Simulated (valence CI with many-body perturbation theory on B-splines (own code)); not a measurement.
# Level structure of Ds VII

Method: relativistic CI+MBPT: four valence electrons over a frozen Dirac-Fock core [Rn] 5f14, radial functions for each j: 7 s, 7 p, 8 d, 6 f, 4 g, 1 h, with the one-electron correlation potential Σ1, the two-electron term Σ2, the three-electron term Σ3, Breit, model QED; selected CI, second order for the rest, scaled by the run's own slope (own B-spline code, finite nucleus).

No measured levels were compared; by estimate terms of the open shell hold to 2 to 4 % of their energy, and close levels can change places; different configurations can be misplaced against each other by 1,000 to 8,000 cm⁻¹. Only levels of the ground parity were solved; by the run's estimate the other parity begins above the list, which can be wrong where configurations are misplaced. The start configuration was taken from a lighter ion of the sequence.

Levels 1 to 32 of 32, with energies above the lowest level, (6d3/2^4) J=0. "Leading %" is the weight of the configuration and term that name the level; weights of strongly mixed levels are sums over their largest components and can fall short, so below about 35 % the name and the second component can differ from the true leading terms, or belong to a minority configuration. In the jj column 3d3/2^4 stands for four electrons in 3d with j = 3/2. Lifetimes count E1, E2, E3, M1 and M2 decay at the calculated energies, and are blank where another channel may lead or the interval is too uncertain; long ones can be off by a factor of two.

```
No.  Configuration  Term  J  E (cm⁻¹)  Leading %  Lifetime      g               Leading jj
  1            6d4    3P  0       0.0         55                            6d3/2^4 (94 %)
  2            6d4    5D  1     19847         65   4.47 ms  1.500     6d3/2^3 6d5/2 (95 %)
  3            6d4    5D  2     29567         58   39.0 ms  1.314     6d3/2^3 6d5/2 (75 %)
  4            6d4    3F  4     31574         30            1.115     6d3/2^3 6d5/2 (94 %)
  5            6d4    5D  3     33610         38    661 ms  1.225     6d3/2^3 6d5/2 (78 %)
  6            6d4    5D  0     48075         61   1.19 ms          6d3/2^2 6d5/2^2 (91 %)
  7            6d4    5D  2     49979         31   2.07 ms  1.103   6d3/2^2 6d5/2^2 (79 %)
  8            6d4    3H  4     51048         41   4.21 ms  1.151   6d3/2^2 6d5/2^2 (92 %)
  9            6d4    3G  3     52426         44   3.68 ms  1.096   6d3/2^2 6d5/2^2 (79 %)
 10            6d4    3P  1     55765         45   3.44 ms  1.179   6d3/2^2 6d5/2^2 (80 %)
 11            6d4    3H  5     56934         69   6.81 ms  1.084   6d3/2^2 6d5/2^2 (98 %)
 12            6d4    3H  6     60224         54    2.24 s  1.090   6d3/2^2 6d5/2^2 (97 %)
 13            6d4    3D  2     60910         36   10.6 ms  1.172   6d3/2^2 6d5/2^2 (79 %)
 14            6d4    3F  3     62672         44   4.68 ms  1.124   6d3/2^2 6d5/2^2 (87 %)
 15            6d4    3G  4     63275         59   14.7 ms  1.032   6d3/2^2 6d5/2^2 (93 %)
 16            6d4    3F  2     70546         42   1.93 ms  1.020   6d3/2^2 6d5/2^2 (71 %)
 17         6d3 7s    5F  1     71222         67   5.25 ms  0.258        6d3/2^3 7s (74 %)
 18            6d4    3F  4     74636         50   2.73 ms  1.237   6d3/2^2 6d5/2^2 (54 %)
 19         6d3 7s    5F  2     77065         38   2.81 ms  1.085        6d3/2^3 7s (49 %)
 20            6d4    3F  3     80339         43   1.19 ms  1.143     6d3/2 6d5/2^3 (89 %)
 21            6d4    1G  4     82588         37   1.88 ms  1.107     6d3/2 6d5/2^3 (51 %)
 22            6d4    3P  2     84282         39   6.49 ms  1.239   6d3/2^2 6d5/2^2 (59 %)
 23            6d4    3D  1     84491         66    994 μs  0.821     6d3/2 6d5/2^3 (82 %)
 24            6d4    3G  5     84978         64   2.77 ms  1.150     6d3/2 6d5/2^3 (92 %)
 25            6d4    1I  6     87630         54   2.73 ms  1.076     6d3/2 6d5/2^3 (96 %)
 26            6d4    3P  0     87867         46   1.61 ms            6d3/2 6d5/2^3 (55 %)
 27            6d4    3F  2     90034         52   1.40 ms  1.028     6d3/2 6d5/2^3 (60 %)
 28         6d3 7s    5F  3     91173         40   1.95 ms  1.158  6d3/2^2 6d5/2 7s (49 %)
 29         6d3 7s    5F  3     94158         42   2.05 ms  1.163     6d3/2 6d5/2^3 (48 %)
 30         6d3 7s    5F  2     97540         27   1.31 ms  1.324  6d3/2^2 6d5/2 7s (68 %)
 31         6d3 7s    5P  1     98487         37   1.98 ms  1.785  6d3/2^2 6d5/2 7s (62 %)
 32         6d3 7s    5F  4    100520         48   2.15 ms  1.209  6d3/2^2 6d5/2 7s (68 %)
```

The ionisation energy to 6d3 4F_3/2 of the next ion comes out as 83.76 eV. All 32 levels together are meant to be complete up to 102420 cm⁻¹.

Time and hardware: the run behind this took 2.1 min of wall time on one thread of Arm Neoverse V1. The host was shared, so the time is rough.
